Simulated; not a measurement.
Reactions of `C[SiH2]C(=O)[SiH3]`.

Gas-phase electronic energies from the program, PBE0-D4/def2-TZVP geometries. CCSD(T)/CBS adds triple-zeta CCSD(T) − MP2 to the extrapolated MP2 energy (def2 sets, frozen cores). This one scheme is used for every species. Functionals use def2-TZVPP. For Ge outer-core shells are correlated without core-valence functions, which leaves a few kJ/mol of doubt a bond. Scalar relativity is left out up to krypton. One conformer a species, not always the lowest.

| reaction | ωB97M-V (kJ/mol) | MP2/CBS(def2) (kJ/mol) |
| --- | --- | --- |
| `C[SiH2]C(=O)[SiH3]` → `CC1(O)[SiH2][SiH2]1` | 94 | 84 |
| `C[SiH2]C(=O)[SiH3]` → `O[Si]1([SiH3])CC1` | -99 | -119 |
| `C[SiH2]C(=O)[SiH3]` → `C[SiH2]C=O` + `[SiH2]` | 212 | 233 |
| `C[SiH2]C(=O)[SiH3]` + `O[SiH3]` → `O=C([SiH3])O[SiH3]` + `C[SiH3]` | -57 | -52 |
| `C[SiH2]C(=O)[SiH3]` + `[GeH3][SiH2][GeH2][GeH3]` → `[SiH3][GeH2][SiH2][GeH2][GeH3]` + `C[SiH2]C=O` | -43 | -48 |
| `C[SiH2]C(=O)[SiH3]` + H₂O → `C[SiH2]C(=O)O` + SiH₄ | -72 | -61 |
| `C[SiH2]C(=O)[SiH3]` + H₂S → `O=C([SiH3])[SiH2]S` + CH₄ | -65 | -73 |
| `C[SiH2]C(=O)[SiH3]` + `CCB(O)O` → `CCB(O)O[SiH3]` + `C[SiH2]C=O` | -106 | -112 |
| `C[SiH2]C(=O)[SiH3]` + NH₃ → `C[SiH2]C(N)=O` + SiH₄ | -71 | -67 |
| `C[SiH2]C(=O)[SiH3]` → `O/C=C/[SiH2][SiH3]` | 9 | 3 |

Problem. Give the CCSD(T)/CBS values in the same order. (Best estimate.)

Solution. The calculation gave: 90, -104, 216, -50, -46, -60, -67, -107, -62, 3 kJ/mol.

Largest T1 diagnostic: 0.016, for `O=C([SiH3])O[SiH3]`.

Wall times of runs on species here (3 to 17 atoms): B97M-V/def2-TZVPP single point (17 runs), 0.55 to 13 s each on 2 to 4 threads, plus one NVIDIA H100 GPU for 2 of the runs; PBE0-D4/def2-TZVP vibrational analysis (16 runs), 0.8 s to 5.2 min each on 2 to 4 threads, plus one NVIDIA H100 GPU for one of the runs. They ran on various AMD EPYC, Arm Neoverse and Intel Xeon processors (where recorded). Some hosts and some GPUs were shared with other jobs. The program was a development build.
